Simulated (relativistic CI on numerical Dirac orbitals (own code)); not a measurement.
# Sg56+: sensitivity of the levels to the model

Base calculation: Dirac-Coulomb-Breit CI, orbitals from a KLI potential per configuration, a model potential for QED, unscaled Slater integrals.

CI space (outside the closed core [Ar] 3d10): 4s2 4p6 4d10 4f4, 4s2 4p6 4d9 4f5, 4s2 4p6 4d10 4f3 5s, 4s2 4p5 4d10 4f5, 4s2 4p6 4d10 4f3 5p, 4s2 4p6 4d10 4f2 5s2, 4s 4p6 4d10 4f5, 4s2 4p6 4d9 4f4 5s, 4s2 4p6 4d10 4f2 5s 5p, 4s2 4p6 4d10 4f3 5d, 4s2 4p6 4d9 4f3 5s2, 4s2 4p6 4d10 4f2 5s 5d, 4s2 4p6 4d10 4f2 5p2, 4s2 4p6 4d10 4f3 5f, 4p6 4d10 4f6, 4s2 4p6 4d10 4f2 5p 5d, 4s2 4p6 4d10 4f3 5g, 4s2 4p6 4d10 4f3 6s, 4s2 4p5 4d10 4f3 5s2, 4s2 4p6 4d10 4f3 6d. Levels of other configurations are missing.

Variants: (1) configuration mixing switched off. Shifts of the energy above 4s2 4p6 4d10 4f4 3H_4, in cm⁻¹, for the lowest level and the first level of each name with at least 55 % of one term (blank where a level changes its place among those of its configuration and J or its character, or is not in the variant):

| Level | Base | Δ(1) |
| --- | --- | --- |
| 4s2 4p6 4d10 4f4 3H_4 | 0 | 0 |
| 4s2 4p6 4d10 4f4 3P_0 | 184568 | +3004 |
| 4s2 4p6 4d10 4f4 5I_5 | 221960 | -524 |
| 4s2 4p6 4d10 4f4 5F_1 | 269536 | +561 |
| 4s2 4p6 4d10 4f4 5D_1 | 395636 | +2885 |
| 4s2 4p6 4d10 4f4 5I_6 | 475290 | -577 |
| 4s2 4p6 4d10 4f4 5F_2 | 534568 | +531 |
| 4s2 4p6 4d10 4f4 3P_1 | 549441 | +1225 |
| 4s2 4p6 4d10 4f4 3M_9 | 552380 | -735 |
| 4s2 4p6 4d10 4f4 3L_8 | 557736 | -408 |
| 4s2 4p6 4d10 4f4 1N_10 | 604997 | -97 |
| 4s2 4p6 4d10 4f4 5D_0 | 667481 | +4181 |
| 4s2 4p6 4d10 4f4 3K_7 | 668804 | +2960 |

At this charge energies of transitions that change n are usually good to better than 1 %, and those within a shell (Δn = 0) to a few per cent.

Ionisation energy from the two ground configurations alone: base 3355.87 eV.

LS names give the leading component of a level, which can be under half, so a name can repeat, a term be missing and a line seem to break the LS rules.

Two timed runs behind this took 12 s of wall time each, on one thread (processor not recorded).
